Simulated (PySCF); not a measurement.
Molecule: `[NH2][GeH]1[S]CC[S]1`, C2H7GeNS2.

Bonds (- single, = double, # triple, : aromatic): N1-Ge2, Ge2-S3, S3-C4, C4-C5, C5-S6, S6-Ge2. N1 carries H7, H8; Ge2 carries H9; C4 carries H10, H11; C5 carries H12, H13. H11, H13 are cis to N1 on the ring; H10, H12 are trans to N1 on the ring.

Frames of a GFN2-xTB Langevin trajectory at 300 K; GIAO PBE0/pcSseg-1 shieldings in PySCF, gas phase, non-relativistic; equivalent atoms averaged within each frame.

δ = σ(ref) − σ, references computed at the same level: 15N (σ = 267.73 ppm) against NH3; 73Ge (σ = 1330.96 ppm) vs GeMe4; 33S (σ = 503.73 ppm) vs CS2; 13C (σ = 186.93 ppm) and 1H (σ = 31.72 ppm) against TMS. The references are static minima.

Question: How do the shifts (ppm) fluctuate along the trajectory?

Answer: 
| time (fs) | N1 | Ge2 | S3/S6 | C4/C5 | H9 | H10/H12 | H11/H13 | H7/H8 |
| --- | --- | --- | --- | --- | --- | --- | --- | --- |
| optimised geometry | 35.8 | 114 | -84 | 42.0 | 6.40 | 2.80 | 2.89 | 0.79 |
| 250 | 41.2 | 133 | -74 | 40.5 | 5.98 | 3.26 | 2.89 | 1.58 |
| 425 | 29.7 | 106 | -43 | 41.9 | 5.78 | 3.54 | 3.09 | 0.72 |
| 625 | 46.5 | 105 | -61 | 44.2 | 7.42 | 2.78 | 2.52 | 2.10 |
| 800 | 15.4 | 82 | -56 | 39.8 | 6.83 | 2.54 | 3.42 | 0.84 |
| 1000 | 27.0 | 118 | -53 | 43.3 | 6.56 | 2.61 | 3.79 | -0.03 |
| mean of frames | 32.0 | 109 | -57 | 41.9 | 6.51 | 2.95 | 3.14 | 1.04 |
| standard deviation | 12.2 | 19 | 11 | 1.9 | 0.66 | 0.43 | 0.49 | 0.82 |

5 frames give an uncertainty of the mean of about the standard deviation over 2.2 at best, since frames this close in time may not be independent; classical motion lacks zero-point vibration, and the reference would need the same averaging.

Cost: 6 timed runs behind this (PBE0/pcSseg-1 NMR shielding; inputs of 13 atoms) took 18 to 34 s of wall time each (median 19 s), on one thread of AMD EPYC 7B13 (where recorded). Some hosts were shared with other jobs.
